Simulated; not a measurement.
A set of 12 reactions (ligand exchange), with CCSD(T)/CBS values in kJ/mol:

| reaction | ΔE |
| --- | --- |
| `O=CBCl` + `[SiH3][SeH]` → `[SiH3][Se]BCl` + `C=O` | -86.5 |
| `C[N](C)[Zr]([F])([F])[I]` + H–F → `[F][Zr]([F])([F])[I]` + `CNC` | -78.4 |
| `B[NH][GaH][F]` + H–F → `[F][GaH][F]` + `BN` | -41.3 |
| `CBOC(C)=O` + H₂Te → `CB[TeH]` + `CC(=O)O` | 32.9 |
| `[SiH3][BH][GeH2][Cl]` + `O[SiH3]` → `[SiH3]BO[SiH3]` + `[Cl][GeH3]` | -131.9 |
| `[CH3][SnH2][SiH2]O` + `C=N` → `C=[N][SnH2][CH3]` + `O[SiH3]` | 20.6 |
| `B[As](C)[SiH3]` + `C[SiH2]O` → `BO[SiH2]C` + `C[AsH][SiH3]` | -96.9 |
| `CO[SiH2][SiH](O)F` + `O[SiH2]F` → `O[SiH](F)O[SiH2]F` + `CO[SiH3]` | -156.8 |
| `C[O][SnH]([CH3])[OH]` + HCl → `C[O][SnH]([OH])[Cl]` + CH₄ | -112.2 |
| `[BH2][Al]([SiH3])[O][SiH3]` + `NC(O)O` → `OC(O)N[SiH3]` + `[BH2][AlH][O][SiH3]` | -29.8 |
| `[CH3][SnH2][SiH2]N` + `N=C=O` → `[CH3][SnH2][N]=C=O` + `N[SiH3]` | -39.3 |
| `[SiH3][In]([Cl])[Cl]` + `OC(O)(O)F` → `OC(O)(F)O[SiH3]` + `[Cl][InH][Cl]` | -40.3 |

Isolated molecules relaxed with PBE0-D4/def2-TZVP; ΔE leaves out vibrations. CCSD(T)/CBS is the MP2 limit (def2-TZVPP, def2-QZVPP) plus CCSD(T) − MP2 in def2-TZVPP, frozen cores. This one scheme is used for every species. DFT in def2-TZVPP. def2 core potentials past Kr. For As, Ga, Ge, I, In, Se, Sn, Te, Zr outer-core shells are correlated without core-valence functions, which leaves a few kJ/mol of doubt a bond. Scalar relativity is left out up to krypton. Each species was taken in one conformer, which may not be the lowest. Close contacts that the SMILES don't draw, and that count in the energies: H···B 1.36 Å in `B[As](C)[SiH3]`.

(1) Give the mean, mean absolute and largest difference (level minus CCSD(T)/CBS, kJ/mol) for: PBE-D4, r2SCAN-D4, B2PLYP, PBE, r2SCAN, PBE0, MP2/def2-TZVPP, SCS-MP2/def2-TZVPP, CCSD/def2-TZVPP, CCSD(T)/def2-TZVPP, HF/def2-QZVPP, SCS-MP2/def2-QZVPP, HF/CBS(def2), MP2/CBS(def2). (Best estimate.)

The largest T1 diagnostic in the set is 0.018, for `N=C=O` (customary mark 0.02).

CCSD(T)/CBS is a level of theory with its own doubt, and the functionals carry their triple-zeta basis error, so these figures describe this set and don't rank the functionals.

Answers

(1) The calculation gave: 
```csv
level,mean,mean absolute,largest
PBE-D4,8.4,14.2,29.3
r2SCAN-D4,-0.4,7.3,-18.1
B2PLYP,-5.3,7.3,-16.4
PBE,7.3,15.3,29.5
r2SCAN,-0.8,7.7,-21.3
PBE0,4.3,10.6,-19.1
MP2/def2-TZVPP,-2.5,5.9,9.8
SCS-MP2/def2-TZVPP,-6.3,7.3,-13.3
CCSD/def2-TZVPP,-2.7,5.5,-16.9
CCSD(T)/def2-TZVPP,-0.8,3.0,5.3
HF/def2-QZVPP,-21.6,28.4,-87.4
SCS-MP2/def2-QZVPP,-6.4,6.8,-11.7
HF/CBS(def2),-21.8,28.6,-87.7
MP2/CBS(def2),-1.7,5.7,13.0
```

Wall-clock times of runs on species here (2 to 13 atoms): PBE-D4/def2-TZVPP single point (46 runs), 0.2 to 39 s each on 2 to 4 threads, plus one NVIDIA H100 GPU for 3 of the runs; r2SCAN-D4/def2-TZVPP single point (46 runs), 0.5 to 29 s each on 2 to 4 threads, plus one NVIDIA H100 GPU for 3 of the runs; PBE0-D4/def2-TZVP relaxation (46 runs), 0.65 s to 8.1 min each on 2 to 4 threads, plus one NVIDIA H100 GPU for 5 of the runs; PBE0-D4/def2-TZVP vibrational analysis (35 runs), 1.2 s to 6.1 min each on 2 to 4 threads, plus one NVIDIA H100 GPU for 2 of the runs. They ran on various AMD EPYC, Arm Neoverse and Intel Xeon processors (where recorded). Some hosts and some GPUs were shared, so the times are rough. The program was a development build.
